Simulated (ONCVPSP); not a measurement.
PBE ONCV dataset for barium, non-relativistic all-electron reference.

Input for ONCVPSP 4.0.1:

```
# ATOM AND REFERENCE CONFIGURATION
# atsym  z   nc   nv     iexc    psfile
  Ba 56.00   10    2        4      upf
#
#   n    l    f
    1    0    2.00
    2    0    2.00
    2    1    6.00
    3    0    2.00
    3    1    6.00
    3    2   10.00
    4    0    2.00
    4    1    6.00
    4    2   10.00
    5    0    2.00
    5    1    6.00
    6    0    2.00
#
# PSEUDOPOTENTIAL AND OPTIMIZATION
# lmax
    3
#
#   l,   rc,      ep,       ncon, nbas, qcut
    0    3.80    0.00    4    8    1.50
    1    3.20    0.00    4    7    5.20
    2    3.40    0.17    4    7    2.50
    3    3.50    0.02    4    7    3.40
#
# LOCAL POTENTIAL
# lloc, lpopt,  rc(5),   dvloc0
    4    3    2.55    0.00
#
# VANDERBILT-KLEINMAN-BYLANDER PROJECTORs
# l, nproj, debl
    0    2    3.90
    1    2    3.70
    2    2    2.20
    3    2    2.50
#
# MODEL CORE CHARGE
# icmod, fcfact, rcfact
    1    0.30    0.00
#
# LOG DERIVATIVE ANALYSIS
# epsh1, epsh2, depsh
   -2.00    5.00    0.02
#
# OUTPUT GRID
# rlmax, drl
    6.00    0.01
#
# TEST CONFIGURATIONS
# ncnf
    4
# nvcnf
#   n    l    f
    2
    5    1    6.00
    6    0    1.00
#
    2
    5    1    6.00
    6    0    0.00
#
    2
    5    1    6.00
    6    0    1.50
#
    3
    5    1    6.00
    6    0    0.00
    5    2    1.00
#
```

Command:

```bash
oncvpspnr.x < Ba.dat > Ba.out
```

Output (shortened: citation, most of the input echo, consistency checks and plot data are left out):

```
ONCVPSP  (Optimized Norm-Conservinng Vanderbilt PSeudopotential)
scalar-relativistic version 4.0.1

#   n    l    f        energy (Ha)
    1    0    2.00    -1.3070492E+03
    2    0    2.00    -2.0100200E+02
    2    1    6.00    -1.8965895E+02
    3    0    2.00    -4.2403736E+01
    3    1    6.00    -3.7552633E+01
    3    2   10.00    -2.8524633E+01
    4    0    2.00    -8.2825114E+00
    4    1    6.00    -6.5115872E+00
    4    2   10.00    -3.4329991E+00
    5    0    2.00    -1.1540362E+00
    5    1    6.00    -6.9640165E-01
    6    0    2.00    -1.1518764E-01

Reference configufation results
  iterations    25
  all-electron total energy (Ha)   -7.88572756D+03

Begin loop to  construct optimized pseudo wave functions
and semi-local pseudopoentials for all angular momenta

   Wellstate for l =  0  n = 11
     eigenvalue =   3.7848
     asymptotic potential =   4.2848
     half-point radius =  6.7835

Calculating optimized projector #   1

 for l=   0

    Fraction of norm inside rc  0.252200
    Optimizing pswf for qcut=   1.50 a_B^-1,  ecut=   1.12 Ha
    Residual kinetic energy error=  5.13D-04 Ha

    Energy error per electron        Cutoff
         Ha          eV             Ha
         0.01000     0.27211        0.53
         0.00100     0.02721        0.97
         0.00010     0.00272        2.28
         0.00001     0.00027        5.98

Calculating optimized projector #   2

 for l=   0

    Fraction of norm inside rc  0.139280
    Optimizing pswf for qcut=   1.50 a_B^-1,  ecut=   1.12 Ha
    Residual kinetic energy error=  9.07D-01 Ha

    Energy error per electron        Cutoff
         Ha          eV             Ha
         0.01000     0.27211       12.44
         0.00100     0.02721       16.21
         0.00010     0.00272       20.27
         0.00001     0.00027       28.03

   Wellstate for l =  1  n =  9
     eigenvalue =   3.0036
     asymptotic potential =   3.5036
     half-point radius =  5.5370

Calculating optimized projector #   1

 for l=   1

    Fraction of norm inside rc  0.951377
    Optimizing pswf for qcut=   5.20 a_B^-1,  ecut=  13.50 Ha
    Residual kinetic energy error=  1.21D-08 Ha

    Energy error per electron        Cutoff
         Ha          eV             Ha
         0.01000     0.27211        3.30
         0.00100     0.02721        4.44
         0.00010     0.00272        5.31
         0.00001     0.00027        6.91

Calculating optimized projector #   2

 for l=   1

    Fraction of norm inside rc  0.157400
    Optimizing pswf for qcut=   5.20 a_B^-1,  ecut=  13.50 Ha
    Residual kinetic energy error=  8.03D-06 Ha

    Energy error per electron        Cutoff
         Ha          eV             Ha
         0.01000     0.27211        5.67
         0.00100     0.02721        7.98
         0.00010     0.00272       11.33
         0.00001     0.00027       14.27

WARNING wellstate: localized bound state found for n= 5 l= 2
WARNING this state with energy -0.09575745
WARNING will be used for the first projector

   Wellstate for l =  2  n =  8
     eigenvalue =   2.1042
     asymptotic potential =   2.6042
     half-point radius =  5.7374

Calculating optimized projector #   1

 for l=   2

    Fraction of norm inside rc  0.612342
    Optimizing pswf for qcut=   2.50 a_B^-1,  ecut=   3.12 Ha
    Residual kinetic energy error=  8.72D-03 Ha

    Energy error per electron        Cutoff
         Ha          eV             Ha
         0.01000     0.27211        3.04
         0.00100     0.02721       10.15
         0.00010     0.00272       14.10
         0.00001     0.00027       17.51

Calculating optimized projector #   2

 for l=   2

    Fraction of norm inside rc  0.237553
    Optimizing pswf for qcut=   2.50 a_B^-1,  ecut=   3.12 Ha
    Residual kinetic energy error=  4.68D-01 Ha

    Energy error per electron        Cutoff
         Ha          eV             Ha
         0.01000     0.27211        5.43
         0.00100     0.02721       15.24
         0.00010     0.00272       18.95
         0.00001     0.00027       21.90

WARNING wellstate: localized bound state found for n= 4 l= 3
WARNING this state with energy -0.03431289
WARNING will be used for the first projector

   Wellstate for l =  3  n =  8
     eigenvalue =   2.4657
     asymptotic potential =   2.9657
     half-point radius =  6.0578

Calculating optimized projector #   1

 for l=   3

    Fraction of norm inside rc  0.953290
    Optimizing pswf for qcut=   3.40 a_B^-1,  ecut=   5.77 Ha
    Residual kinetic energy error=  3.56D-02 Ha

    Energy error per electron        Cutoff
         Ha          eV             Ha
         0.01000     0.27211       10.06
         0.00100     0.02721       16.68
         0.00010     0.00272       37.75

Calculating optimized projector #   2

 for l=   3

    Fraction of norm inside rc  0.258845
    Optimizing pswf for qcut=   3.40 a_B^-1,  ecut=   5.77 Ha
    Residual kinetic energy error=  1.84D-01 Ha

    Energy error per electron        Cutoff
         Ha          eV             Ha
         0.01000     0.27211       19.99
         0.00100     0.02721       23.51
         0.00010     0.00272       31.95
         0.00001     0.00027       51.37

Construct Vanderbilt / Kleinmman-Bylander projectors

B matrix Hermiticity error, ll=   0
   1   2   -2.3367E-07

  Orthonormal projector coefficients  5.0678E+00  8.5484E-01

B matrix Hermiticity error, ll=   1
   1   2    4.9790E-08

  Orthonormal projector coefficients -2.0561E+00  1.0358E+00

B matrix Hermiticity error, ll=   2
   1   2    3.0284E-08

  Orthonormal projector coefficients  1.6870E+00 -7.3725E-01

B matrix Hermiticity error, ll=   3
   1   2    5.8766E-08

  Orthonormal projector coefficients  6.9547E+00 -1.5820E+00

Model core correction analysis
  based on d2Exc/dn_idn_j

d2excae - all-electron derivatives

   -2.256363D-02   -1.932443D-03
   -2.672564D-03   -3.510527D-03

d2excps - pseudofunction derivatives with no core correction

   -2.997142D-02   -2.299556D-03
   -3.054864D-03   -4.074425D-03

rms 2nd derivative error    3.724053E-03

Polynomial model core charge

d2excps - pseudofunction derivatives with core correction

   -2.211951D-02   -2.112502D-03
   -2.852697D-03   -3.552121D-03

rms 2nd derivative error    2.568258E-04

Pseudoatom total energy  -15.478791

Diagnostic tests using Vanderbilt-Kleinman-Bylander pseudopotentials
  1 or more projectors used as specified by nproj input data

   l    rcore       rmatch      e in        delta e   norm test  slope test

   0   3.8072044   3.9227994  -0.1151876   0.0000000   1.0000000   1.0000000
   0   3.8072044   3.9227994   3.7848124  -0.0000005   0.9999983   0.9999983

   1   3.2008458   3.2980304  -0.6964016   0.0000000   1.0000001   1.0000001
   1   3.2008458   3.2980304   3.0035983   0.0000002   1.0000014   1.0000014

   2   3.4185548   3.5223495  -0.0957575  -0.0000000   1.0000000   0.9999999
   2   3.4185548   3.5223495   2.1042426   0.0000000   0.9999998   0.9999998

   3   3.5013415   3.6076498  -0.0343129  -0.0000001   1.0000391   1.0000482
run_diag: lschvkbbe ERROR   2   6   3  60  2.46568711E+00  2.76225582E+00
   3   3.5013415   3.6076498   2.4656871   0.2965687   4.1630845   1.2838865

 Testing for bound ghosts
   n   l    E NL Schr. Eq   E Basis Diag.   E Cutoff

   1   0       -0.115188       -0.113995     17.93

   2   1       -0.696402       -0.696402     21.92

   3   2       -0.095757       -0.095104     22.07

   4   3       -0.034313       -0.034173     24.22

 Testing for highly-localized positive-energy ghosts
       l    <radius>/rc     E Basis Diag.   E Cutoff

       0        0.845602        4.445930     17.93  WARNING - GHOST(+)

       1        0.841667        3.409589     21.92  WARNING - GHOST(+)

       3        0.617240       22.765838     24.22  WARNING - GHOST(+)

Test configuration 0

   n   l     f        eae           eps        diff
   1   0  2.0000-1307.04923968
   2   0  2.0000 -201.00199667
   2   1  6.0000 -189.65895032
   3   0  2.0000  -42.40373650
   3   1  6.0000  -37.55263257
   3   2 10.0000  -28.52463297
   4   0  2.0000   -8.28251135
   4   1  6.0000   -6.51158718
   4   2 10.0000   -3.43299909
   5   0  2.0000   -1.15403625
   5   1  6.0000   -0.69640165   -0.69640163    2.19D-08
   6   0  2.0000   -0.11518764   -0.11518764    0.00D+00

    Total energies and differences
      AE_ref= -7.88572756D+03  AE_tst= -7.88572756D+03  dif=  0.00D+00
      PS_ref= -1.54787907D+01  PS_tst= -1.54787907D+01  dif= -1.01D-13
      PSP excitation error=  1.01D-13

Test configuration 1

   n   l     f        eae           eps        diff
   1   0  2.0000-1307.25422531
   2   0  2.0000 -201.20676731
   2   1  6.0000 -189.86372969
   3   0  2.0000  -42.60836596
   3   1  6.0000  -37.75727074
   3   2 10.0000  -28.72929392
   4   0  2.0000   -8.48665667
   4   1  6.0000   -6.71568515
   4   2 10.0000   -3.63695231
   5   0  2.0000   -1.35576335
   5   1  6.0000   -0.89693274   -0.89339318    3.54D-03
   6   0  1.0000   -0.26964364   -0.26927099    3.73D-04

    Total energies and differences
      AE_ref= -7.88572756D+03  AE_tst= -7.88553664D+03  dif=  1.91D-01
      PS_ref= -1.54787907D+01  PS_tst= -1.52880586D+01  dif=  1.91D-01
      PSP excitation error=  1.92D-04

Test configuration 2

   n   l     f        eae           eps        diff
   1   0  2.0000-1307.49744668
   2   0  2.0000 -201.44959315
   2   1  6.0000 -190.10656739
   3   0  2.0000  -42.85093085
   3   1  6.0000  -37.99985185
   3   2 10.0000  -28.97191937
   4   0  2.0000   -8.72829356
   4   1  6.0000   -6.95723052
   4   2 10.0000   -3.87822364
   5   0  2.0000   -1.59238784
   5   1  6.0000   -1.13081902   -1.12263269    8.19D-03

    Total energies and differences
      AE_ref= -7.88572756D+03  AE_tst= -7.88518230D+03  dif=  5.45D-01
      PS_ref= -1.54787907D+01  PS_tst= -1.49339146D+01  dif=  5.45D-01
      PSP excitation error=  3.90D-04

Test configuration 3

   n   l     f        eae           eps        diff
   1   0  2.0000-1307.14654480
   2   0  2.0000 -201.09921781
   2   1  6.0000 -189.75617492
   3   0  2.0000  -42.50090269
   3   1  6.0000  -37.64980216
   3   2 10.0000  -28.62181138
   4   0  2.0000   -8.37948914
   4   1  6.0000   -6.60854652
   4   2 10.0000   -3.52990173
   5   0  2.0000   -1.25008302
   5   1  6.0000   -0.79199559   -0.79049189    1.50D-03
   6   0  1.5000   -0.19019125   -0.18999823    1.93D-04

    Total energies and differences
      AE_ref= -7.88572756D+03  AE_tst= -7.88565143D+03  dif=  7.61D-02
      PS_ref= -1.54787907D+01  PS_tst= -1.54027045D+01  dif=  7.61D-02
      PSP excitation error=  4.58D-05

Test configuration 4

   n   l     f        eae           eps        diff
   1   0  2.0000-1307.17210523
   2   0  2.0000 -201.12126581
   2   1  6.0000 -189.77844067
   3   0  2.0000  -42.52370291
   3   1  6.0000  -37.67259706
   3   2 10.0000  -28.64432991
   4   0  2.0000   -8.40290035
   4   1  6.0000   -6.63189844
   4   2 10.0000   -3.55296941
   5   0  2.0000   -1.27669899
   5   1  6.0000   -0.82305127   -0.82185284    1.20D-03
   5   2  1.0000   -0.22747089   -0.22803063   -5.60D-04

    Total energies and differences
      AE_ref= -7.88572756D+03  AE_tst= -7.88553830D+03  dif=  1.89D-01
      PS_ref= -1.54787907D+01  PS_tst= -1.52888103D+01  dif=  1.90D-01
      PSP excitation error= -7.16D-04
```

oncvpspnr.x prints “scalar-relativistic version” in its banner although the run is non-relativistic.

The run took about 6.7 s on one core of a shared server CPU.
